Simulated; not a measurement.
Harmonic frequencies (cm⁻¹) at PBE0-D4/def2-TZVP from the program: 29, 96, 139, 152, 227, 242, 531, 584, 664, 712, 759, 1223, 1442, 1445, 2152, 3063, 3150, 3170.

(1) Which molecule is it?
A. `[CH3][Ga]([F])[TeH]`
B. `[BH]1C[O][SbH]1`
C. `CBOC=O`
D. `[CH3][Al]([OH])[SeH]`

Results:

(1) A.

Wall times of runs on species here: PBE0-D4/def2-TZVP vibrational analysis (4 runs), 1.9 to 2.1 min each. They ran on 2 to 4 threads of various Arm Neoverse and Intel Xeon processors (where recorded). Some shared hosts; development build.
